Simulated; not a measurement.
All-electron atom: Np+ in [Rn] 5f4 6d1 7s1 (the NIST ground configuration). Method: scalar-relativistic Kohn-Sham, PBE, spin-polarised, spherical densities, finite nucleus; open shells are filled with parallel spins first (spin-orbit coupling, left out, can overturn this in heavy ions); Fermi nuclear charge, rms radius 5.7436 fm; computed with a radial shooting solver on a logarithmic mesh with Libxc functionals.

Unscreened Slater integrals over Kohn-Sham orbitals (eV). They are taken over the spin-up orbitals.

F0(6d,6d): 8.5939
F2(6d,6d): 4.4983
F4(6d,6d): 2.9693
F0(6d,7s): 7.3919
G2(6d,7s): 2.8973
F0(6d,5f): 10.618
F2(6d,5f): 3.5605
F4(6d,5f): 1.9243
G1(6d,5f): 2.3060
G3(6d,5f): 1.6587
G5(6d,5f): 1.2302
F0(6d,6p): 10.229
F2(6d,6p): 4.6482
G1(6d,6p): 4.8917
G3(6d,6p): 3.0562
F0(7s,7s): 6.7308
F0(7s,5f): 8.4131
G3(7s,5f): 0.61577
F0(7s,6p): 8.1911
G1(7s,6p): 0.85037
F0(5f,5f): 17.961
F2(5f,5f): 8.7778
F4(5f,5f): 5.6704
F6(5f,5f): 4.1398
F0(5f,6p): 15.168
F2(5f,6p): 6.9582
G2(5f,6p): 4.9723
G4(5f,6p): 3.6035
F0(6p,6p): 13.808
F2(6p,6p): 7.5390

Derived for the open shells (J is the average intra-shell exchange parameter used in DFT+U). 5f: F4/F2 = 0.646, F6/F2 = 0.472, J = (286 F2 + 195 F4 + 250 F6)/6435 = 0.7228 eV. 6d: Racah B = F2/49 - 5 F4/441 = 0.05814 eV, C = 35 F4/441 = 0.2357 eV, C/B = 4.05, F4/F2 = 0.660, J = (F2 + F4)/14 = 0.5334 eV.

Cost: the calculation behind this took 0.38 s on one thread (processor not recorded).
